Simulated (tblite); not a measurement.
Al₂F₆, singlet, geometry from GFN2-xTB (such geometries of metal compounds can be far from the true shape); tblite 0.6.0 with GFN1-xTB.

tblite was given this input:
```
$ tblite run mol.xyz --method gfn1 --charge 0 --spin 0 --grad --json tblite.json --no-restart

# file mol.xyz
8

Al     1.35366640     0.00526624     0.00743470
Al    -1.35366640    -0.00526624    -0.00743470
F     -0.00463586     1.17383774     0.01260132
F      2.02896856    -0.00789851     1.48219212
F      2.04500374     0.02374771    -1.45981678
F      0.00463586    -1.17383774    -0.01260132
F     -2.04500374    -0.02374771     1.45981678
F     -2.02896856     0.00789851    -1.48219212
```

### Question
What does tblite print? Leave out banner, timings and long lists.

### Answer

```
xTB calculator
 | screened Coulomb repulsion
 | Coulomb electrostatics
 |  * isotropic Klopman-Ohno-Mataga-Nishimoto electrostatics
 |  * onsite third-order electrostatics
 | DFT-D3(BJ) dispersion correction

halogen bonding energy    0.0000000000000E+00 Eh
repulsion energy          5.1803029079599E-02 Eh
dispersion energy        -2.2396057785403E-03 Eh
number of electrons       4.8000000000000E+01 e
integral cutoff           4.0000000000000E+01 bohr

------------------------------------------------------------
  cycle        total energy    energy error   density error
------------------------------------------------------------
      1     -33.30666159562  -3.3356225E+01   7.7713093E-01
      2     -33.84474062962  -5.3807903E-01   3.2988189E-01
      3     -33.84244209402   2.2985356E-03   1.1973423E-01
      4     -33.80313119011   3.9310904E-02   1.3385018E-01
      5     -33.85752544187  -5.4394252E-02   7.4403142E-03
      6     -33.85755503054  -2.9588665E-05   6.8614917E-03
      7     -33.85767478413  -1.1975359E-04   2.7465697E-03
      8     -33.85769750140  -2.2717267E-05   2.4204772E-04
      9     -33.85769767826  -1.7686357E-07   9.7419627E-06
------------------------------------------------------------

electronic energy        -3.3907261101561E+01 Eh
total energy             -3.3857697678260E+01 Eh

Post processing:
 | Mayer-Wiberg bond orders

[Info] Tight-binding results written to 'tblite.txt'
[Info] JSON dump of results written to 'tblite.json'
```
